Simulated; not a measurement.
`F[C@H]1O[Si@H]1[GeH3]` + `[SiH3][SiH2]S` → `[SiH3][SiH2][S][GeH3]` + `FC1O[SiH2]1`  (cleavage of the Ge–Si bond)

Isolated molecules relaxed with PBE0-D4/def2-TZVP; ΔE leaves out vibrations. CBS: MP2 limit from def2 TZ/QZ plus the TZ coupled-cluster correction, frozen cores. DFT in def2-TZVPP. B3LYP here is the variant with VWN-RPA as its local correlation; programs differ in this. For Ge outer-core shells are correlated without core-valence functions, which leaves a few kJ/mol of doubt a bond. Scalar relativity is left out up to krypton. One conformer a species, not always the lowest.

Question: Is it downhill or uphill in electronic energy at CCSD(T)/CBS, and by how much? (An estimate is asked.)

Answer: Computed: Downhill: ΔE = -31.0 kJ/mol.

Question: What do these levels give: r2SCAN-D4, PBE0-D4, B3LYP-D4, ωB97X-V, ωB97M-V, B2PLYP, PBE0, B3LYP, SCS-MP2/def2-TZVPP, CCSD/def2-TZVPP, CCSD(T)/def2-TZVPP, HF/CBS(def2)? (Best estimate.)

Answer: The calculation gave: r2SCAN-D4 -26.5, PBE0-D4 -26.1, B3LYP-D4 -29.8, ωB97X-V -29.9, ωB97M-V -31.4, B2PLYP -29.9, PBE0 -23.0, B3LYP -24.2, SCS-MP2/def2-TZVPP -38.0, CCSD/def2-TZVPP -30.3, CCSD(T)/def2-TZVPP -30.6, HF/CBS(def2) -39.4 kJ/mol.

Largest T1 diagnostic among the species: 0.015.

The D4 term adds −5.6 kJ/mol with B3LYP and −3.1 kJ/mol with PBE0; it sums over pairs of atoms, weighted by their polarisabilities, and B3LYP, whose exchange is more repulsive, gets the larger term. From PBE to PBE0 (25 % exact exchange), in def2-TZVPP and without D4, ΔE moves by −4.5 kJ/mol.

Wall times of runs on species here (7 to 12 atoms): PBE0-D4/def2-TZVPP single point (4 runs), 2.2 to 5.5 s each; wB97X-V/def2-TZVPP single point (4 runs), 7 to 12 s each; wB97M-V/def2-TZVPP single point (4 runs), 9 to 18 s each; CCSD(T)/def2-TZVPP single point (4 runs), 45 s to 5 min each. They ran on 2 to 4 threads of Arm Neoverse V1 or Arm Neoverse V2 (where recorded). Some hosts were shared, and the program was a development build.
